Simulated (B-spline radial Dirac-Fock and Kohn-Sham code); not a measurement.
Elastic scattering of 34.7 keV electrons by the free tennessine atom

Level of theory: relativistic (Dirac) partial waves in the static field of the Dirac-Fock atom with Furness-McCarthy exchange, without polarisation or absorption potentials; a B-spline atomic structure program.

| θ (°) | dσ/dΩ (Å²/sr) | Sherman function |
| --- | --- | --- |
| 0 | 222 | 0.000 |
| 0.5 | 180 | 0.000 |
| 1 | 109 | 0.000 |
| 2 | 34.9 | 0.000 |
| 4 | 6.04 | 0.000 |
| 8 | 0.757 | 0.000 |
| 12 | 0.223 | 0.004 |
| 16 | 0.0919 | 0.010 |
| 24 | 0.0264 | 0.006 |
| 32 | 0.0116 | -0.036 |
| 45 | 0.00429 | -0.083 |
| 60 | 0.00170 | 0.093 |
| 75 | 0.000773 | 0.425 |
| 90 | 0.000423 | 0.390 |
| 105 | 0.000344 | -0.285 |
| 120 | 0.000417 | -0.704 |
| 135 | 0.000562 | -0.645 |
| 150 | 0.000713 | -0.436 |
| 165 | 0.000823 | -0.214 |
| 180 | 0.000863 | 0.000 |

The total elastic cross section is 0.660 Å², the first transport cross section 0.0126 Å² and the second, weighted with (3/2) sin²θ, 0.0225 Å². The mean deflection is ⟨1 − cos θ⟩ = 0.0192, and 0.47 % of the collisions scatter beyond 90°.

On this grid of angles the cross section has a minimum near 105°.

Phase shifts modulo π (rad) for κ = −1 to −5: 1.312, -0.804, 1.194, 0.412, -0.153.

Values without a named source are computed, but for edge energies of neutral atoms, which are taken from tables.
